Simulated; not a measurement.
Consider the ligand exchange at the Si–N bond: `O[SiH2][NH][GeH2][OH]` + `N#CN` → `N#CN[SiH2]O` + `[NH2][GeH2][OH]`.

Computed with an electronic-structure code on PBE0-D4/def2-TZVP structures; ΔE is electronic, products minus reactants. CCSD(T)/CBS adds triple-zeta CCSD(T) − MP2 to the extrapolated MP2 energy (def2 sets, frozen cores). This one scheme is used for every species. Functionals use def2-TZVPP. B3LYP here is the variant with VWN-RPA as its local correlation; programs differ in this. For Ge outer-core shells are correlated without core-valence functions, which leaves a few kJ/mol of doubt a bond. Scalar relativity is left out up to krypton. One conformer a species, not always the lowest.

| level | ΔE (kcal/mol) | difference from CCSD(T)/CBS |
| --- | --- | --- |
| PBE-D4 | 3.9 | 0.1 |
| r2SCAN-D4 | 4.0 | 0.2 |
| PBE0-D4 | 4.0 | 0.2 |
| B3LYP-D4 | 4.0 | 0.2 |
| ωB97X-V | 4.0 | 0.2 |
| ωB97M-V | 4.3 | 0.5 |
| B2PLYP | 3.0 | -0.8 |
| PBE | 2.8 | -1.0 |
| r2SCAN | 3.7 | -0.1 |
| PBE0 | 3.2 | -0.6 |
| B3LYP | 2.3 | -1.5 |
| HF/def2-TZVPP | 1.9 | -1.9 |
| MP2/def2-TZVPP | 3.8 | 0.0 |
| SCS-MP2/def2-TZVPP | 3.4 | -0.4 |
| CCSD/def2-TZVPP | 3.7 | -0.1 |
| CCSD(T)/def2-TZVPP | 4.0 | 0.2 |
| HF/def2-QZVPP | 1.6 | -2.2 |
| MP2/def2-QZVPP | 3.6 | -0.2 |
| SCS-MP2/def2-QZVPP | 3.1 | -0.7 |
| HF/CBS(def2) | 1.6 | -2.2 |
| MP2/CBS(def2) | 3.6 | -0.2 |
| CCSD/CBS(def2) | 3.5 | -0.3 |
| CCSD(T)/CBS | 3.8 | 0 |

Largest T1 diagnostic among the species: 0.014.

In def2-TZVPP, CCSD(T) changes the Hartree–Fock value by +2.1 kcal/mol (the triples alone add +0.3 kcal/mol) and MP2 changes it by +2.0 kcal/mol. The D4 term adds +1.7 kcal/mol with B3LYP and +0.9 kcal/mol with PBE0; it sums over pairs of atoms, weighted by their polarisabilities, and B3LYP, whose exchange is more repulsive, gets the larger term.

CCSD(T)/CBS has its own doubt, a few kJ/mol and more with outer-core shells, so smaller differences from it don't rank the levels.

Wall-clock times of runs on species here (5 to 12 atoms): PBE-D4/def2-TZVPP single point (4 runs), 0.85 to 2.8 s each on 2 to 4 threads, plus one NVIDIA H100 GPU for one of the runs; B97M-V/def2-TZVPP single point (3 runs), 2.4 to 8.5 s each on 2 to 4 threads; MP2/def2-QZVPP single point (3 runs), 4.8 to 17 s each on 2 threads, plus one NVIDIA H100 GPU for one of the runs; PBE0-D4/def2-TZVP vibrational analysis (3 runs), 12 to 89 s each on 2 to 4 threads. They ran on various AMD EPYC and Arm Neoverse processors. The hosts and some GPUs were shared, and the program was a development build.
